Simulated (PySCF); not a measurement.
Ionisation energy of Fr⁴²⁺ by level of theory

Fr⁴²⁺ [Kr] 4d9 [4d3/2^4 4d5/2^5, M_J = 5/2] → Fr⁴³⁺ [Kr] 4d8 [4d3/2^4 4d5/2^4, M_J = 4], as a difference of total energies. Calculation: PySCF 2.14, in an even-tempered Gaussian basis (16 s from 5.3 bohr⁻², ratio 2.8; 14 p from 6.9 bohr⁻², ratio 2.8; 9 d from 6.9 bohr⁻², ratio 2.8; 3 f from 31 bohr⁻², ratio 3); the two-component X2C-1e Hamiltonian. Correlated levels: [Ar] 3d10 frozen; the 90 highest virtual spinors dropped. "Screened" scales the spin-orbit matrix elements by Boettger's factors to mimic the two-electron term; Breit and QED terms are absent.

```csv
method,ionisation energy (eV)
GHF (spin-free),2196.8
GMP2 (spin-free),2197.3
GHF (screened spin-orbit),2180.5
GMP2 (screened spin-orbit),2180.9
```

Breit and QED terms and the two-electron picture change are absent.

The spin-free rows relax to the high-spin LS determinant and lack the spin-orbit shift.

The labels give the starting determinants; with spin-orbit coupling the two ends relaxed to ⟨J²⟩ = 8.75, ⟨L²⟩ = 6.18, ⟨S²⟩ = 0.93 and ⟨J²⟩ = 20.00, ⟨L²⟩ = 13.32, ⟨S²⟩ = 1.89.

For comparison: 2182 ± 4 eV (theoretical estimate listed by NIST; NIST Atomic Spectra Database, ionization energies).
